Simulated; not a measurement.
Results of a calculation; reference values are marked as such.
Bi3+, configuration [Hg]. Code: a radial shooting solver on a logarithmic mesh with Libxc functionals. Model: Dirac Kohn-Sham, BLYP, spin-unpolarised, spherical densities, point nucleus.

Radial electron density D(r) = 4 pi r^2 rho(r):

r (bohr)   D(r) (e/bohr)
0.0008157          10.17
0.001097           15.53
0.001463           23.10
0.001966           34.00
0.002644           48.62
0.003555           66.89
0.004741           86.86
0.006374           106.4
0.00857            119.7
0.01152            122.1
0.01537            114.9
0.02066            108.2
0.02778            117.8
0.03735            143.3
0.04981            156.3
0.06697            138.0
0.09004            124.4
0.1211             144.1
0.1615             135.5
0.2171             90.54
0.2919             92.48
0.3924             94.12
0.5276             52.91
0.7036             30.06
0.946              23.57
1.272              13.64
1.71               5.695
2.281              1.895
3.066             0.3768
4.123            0.03202
5.543          0.0007576

D(r) has 4 maxima, at r = 0.0106, 0.0486, 0.135, 0.345 bohr, and minima at 0.0208, 0.0865, 0.245 bohr, inside which lie 2.03, 11.03, 30.02 electrons.

The calculation behind this took 0.22 s of wall time on one thread (processor not recorded).
